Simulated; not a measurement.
Values are calculated unless marked as measured or tabulated.
Ionisation ladder of potassium, from K I to K XIX. Each ion is in the ground configuration listed by NIST, and IE = E(next ion) - E(this ion), with E = 0 for the bare nucleus. Code: a radial shooting solver on a logarithmic mesh with Libxc functionals. Model: scalar-relativistic Kohn-Sham, exchange-only LDA, spin-polarised, spherical densities, point nucleus; open shells are filled with parallel spins first.

| species | configuration | IE, Delta-SCF (eV) | -e(HOMO) (eV) | HOMO | IE, NIST (eV) | kind | error (eV) |
|---|---|---|---|---|---|---|---|
| K I | [Ar] 4s1 | 4.059 | 2.198 | 4s up | 4.341 | exp. | -0.282 |
| K II | [Ar] | 30.120 | 23.468 | 3p | 31.625 | exp. | -1.505 |
| K III | [Ne] 3s2 3p5 | 44.113 | 36.964 | 3p down | 45.803 | semi-emp. | -1.690 |
| K IV | [Ne] 3s2 3p4 | 58.820 | 51.395 | 3p down | 60.92 | semi-emp. | -2.097 |
| K V | [Ne] 3s2 3p3 | 80.586 | 72.019 | 3p up | 82.7 | semi-emp. | -2.074 |
| K VI | [Ne] 3s2 3p2 | 98.201 | 89.294 | 3p up | 99.4 | semi-emp. | -1.239 |
| K VII | [Ne] 3s2 3p1 | 116.28 | 107.21 | 3p up | 117.6 | exp. | -1.3 |
| K VIII | [Ne] 3s2 | 152.83 | 144.21 | 3s | 154.87 | semi-emp. | -2.0 |
| K IX | [Ne] 3s1 | 175.50 | 166.49 | 3s up | 175.82 | semi-emp. | -0.3 |
| K X | [Ne] | 501.56 | 471.39 | 2p | 503.7 | semi-emp. | -2.1 |
| K XI | [He] 2s2 2p5 | 563.05 | 532.14 | 2p down | 566 | semi-emp. | -2.5 |
| K XII | [He] 2s2 2p4 | 625.17 | 594.21 | 2p down | 631 | semi-emp. | -5.9 |
| K XIII | [He] 2s2 2p3 | 714.93 | 680.18 | 2p up | 714.7 | semi-emp. | +0.2 |
| K XIV | [He] 2s2 2p2 | 785.46 | 750.06 | 2p up | 786.3 | semi-emp. | -0.8 |
| K XV | [He] 2s2 2p1 | 856.38 | 821.06 | 2p up | 860.9 | semi-emp. | -4.5 |
| K XVI | [He] 2s2 | 959.35 | 932.67 | 2s | 967.7 | semi-emp. | -8.4 |
| K XVII | [He] 2s1 | 1031.8 | 1004.4 | 2s up | 1034.5 | theory | -2.7 |
| K XVIII | [He] | 4591.0 | 4478.9 | 1s | 4610.8 | theory | -19.8 |
| K XIX | 1s1 | 4912.4 | 4796.6 | 1s up | 4934.0 | theory | -21.6 |

Reference values: NIST Atomic Spectra Database (exp. = measured, semi-emp. = semi-empirical, theory = theoretical value adopted there). Errors are taken from the NIST values before rounding. The ionisation energy per charge of the ion left behind rises most, in proportion, at K XVIII ([He]), from 60.695 to 255.06 eV. Against the entries that are not theoretical the mean signed error is -1.7 % and the largest -6.5 %. Open shells are spherical and high-spin; term and fine-structure splittings are not resolved.

Timing: 19 timed runs behind this took 0.02 to 0.13 s of wall time each (median 0.08 s), on one thread (processor not recorded).
